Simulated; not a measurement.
Reactions of FH$_{5}$O$_{2}$Si$_{2}$, SMILES `O[Si](O)(F)[SiH3]`.

Gas-phase electronic energies from the program, PBE0-D4/def2-TZVP geometries. CCSD(T)/CBS is the MP2 limit (def2-TZVPP, def2-QZVPP) plus CCSD(T) − MP2 in def2-TZVPP, frozen cores. This one scheme is used for every species. DFT in def2-TZVPP. Open shells (•) are unrestricted, without spin–orbit coupling. For Ge, Se outer-core shells are correlated without core-valence functions, which leaves a few kJ/mol of doubt a bond. Scalar relativity is left out up to krypton. Each species was taken in one conformer, which may not be the lowest.

| reaction | PBE0-D4 (eV) | CCSD(T)/CBS(def2) (eV) |
| --- | --- | --- |
| `O[Si](O)(F)[SiH3]` + `O[SiH](F)[O][GeH3]` → `O[Si](F)(F)[SiH3]` + `O[SiH](O)[O][GeH3]` | 0.06 | 0.06 |
| `O[Si](O)(F)[SiH3]` + `[OH]`• → `O[Si](O)(F)[SiH2]`• + H₂O | -1.38 | -1.40 |
| `O[Si](O)(F)[SiH3]` + H₂Se → `O[Si](O)(F)[SeH]` + SiH₄ | -0.65 | -0.73 |
| `O[Si](O)(F)[SiH3]` + CH₄ → `C[Si](O)(F)[SiH3]` + H₂O | 1.16 | 1.20 |
| `O[Si](O)(F)[SiH3]` + NH₃ → `N[Si](O)(O)F` + SiH₄ | -0.75 | -0.87 |
| `O[Si](O)(F)[SiH3]` + `N=C[SiH](N)N` → `N=C[Si](O)(F)[SiH3]` + `N[SiH](N)O` | 0.00 | 0.00 |
| `O[Si](O)(F)[SiH3]` → `O[Si](O)F`• + `[SiH3]`• | 3.49 | 3.65 |
| `O[Si](O)(F)[SiH3]` + `N[SiH2][SiH](O)F` → `O[Si](O)(O)F` + `N[SiH2][SiH](F)[SiH3]` | -0.16 | -0.16 |
| `O[Si](O)(F)[SiH3]` + CH₄ → `C[Si](O)(O)[SiH3]` + H–F | 1.66 | 1.71 |
| `O[Si](O)(F)[SiH3]` + `C=C` → `C=C[Si](O)(O)[SiH3]` + H–F | 1.49 | 1.56 |

Largest T1 diagnostic: 0.015, for `[SiH3]`•.

Wall-clock times of runs on species here (2 to 14 atoms): PBE0-D4/def2-TZVPP single point (26 runs), 0.15 to 7.5 s each on 2 to 4 threads, plus one NVIDIA H100 GPU for 3 of the runs; PBE0-D4/def2-TZVP vibrational analysis (19 runs), 0.8 s to 4.7 min each on 2 to 4 threads, plus one NVIDIA H100 GPU for one of the runs. They ran on various AMD EPYC, Arm Neoverse and Intel Xeon processors (where recorded). Some hosts and some GPUs were shared with other jobs. The program was a development build.
